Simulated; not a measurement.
The numbers below are computed, except where a source is named.
Ionisation of the dubnium ion Db13+, [Rn] 5f6, to Db14+, [Rn] 5f5, under several functionals. Dirac Kohn-Sham, spin-unpolarised, spherical densities, finite nucleus; open shells fill j = l - 1/2 first; a radial shooting solver on a logarithmic mesh with Libxc functionals. Known Delta-SCF values: AM05 280.92 eV; B86b exchange with PBE correlation 280.82 eV; exchange-only LDA 278.75 eV. What does BLYP give, and what is its highest occupied eigenvalue?

Answer. 280.39 eV by Delta-SCF; the 6p3/2 eigenvalue is -235.42 eV. NIST: 274 eV (theoretical).

Beside tabulated values, note that spin-unpolarised runs miss the spin-polarisation part of the exchange energy of open shells.

Time and hardware: 10 timed runs behind this took 0.16 to 0.17 s of wall time each (median 0.17 s), on one thread (processor not recorded).
